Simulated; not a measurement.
All-electron atom: Am LXIV in [Ar] 3d10 4s2 4p1.5 4d0.5 (fractional occupations, a model configuration). Calculated with a radial shooting solver on a logarithmic mesh with Libxc functionals: scalar-relativistic Kohn-Sham, BLYP, spin-unpolarised, spherical densities, finite nucleus; Fermi nuclear charge, rms radius 5.9048 fm.

Normalised radial functions P(r) = r R(r), r in bohr:

r               3s       4s
0.0005973   0.4554   0.2672
0.0007532   0.5295   0.3106
0.0009576   0.6151   0.3608
0.001208    0.7060   0.4140
0.001535    0.8066   0.4727
0.001936    0.9068   0.5312
0.002461    1.0076   0.5898
0.003104    1.0934   0.6392
0.003946    1.1562   0.6748
0.004976    1.1740   0.6834
0.006326    1.1238   0.6512
0.008042    0.9754   0.5605
0.01014     0.7124   0.4019
0.01289     0.2999   0.1550
0.01626    -0.2269  -0.1575
0.02067    -0.8504  -0.5219
0.02607    -1.4155  -0.8411
0.03314    -1.7741  -1.0178
0.04179    -1.6919  -0.9092
0.05312    -1.0040  -0.4200
0.067       0.2052   0.3531
0.08517     1.6762   1.1555
0.1074      2.7593   1.4569
0.1365      3.0289   0.8746
0.1722      2.4263  -0.4474
0.2189      1.3920  -1.8317
0.2761      0.5689  -2.3166
0.3509      0.1445  -1.7494
0.4426      0.0226  -0.8369
0.5626      0.0017  -0.2290
0.7096      0.0001  -0.0359
0.902       0.0000  -0.0024

3s: eigenvalue -9744.4 eV, 2 radial nodes at r = 0.0148, 0.0647 bohr, <r> = 0.139 bohr, 90 % of the charge inside 0.203 bohr. 4s: eigenvalue -4783.6 eV, 3 radial nodes at r = 0.0145, 0.0607, 0.160 bohr, <r> = 0.274 bohr, 90 % of the charge inside 0.387 bohr.

Cost: the run behind this took 0.1 s of wall time on one thread of Arm Neoverse V2. The host was shared with other jobs.
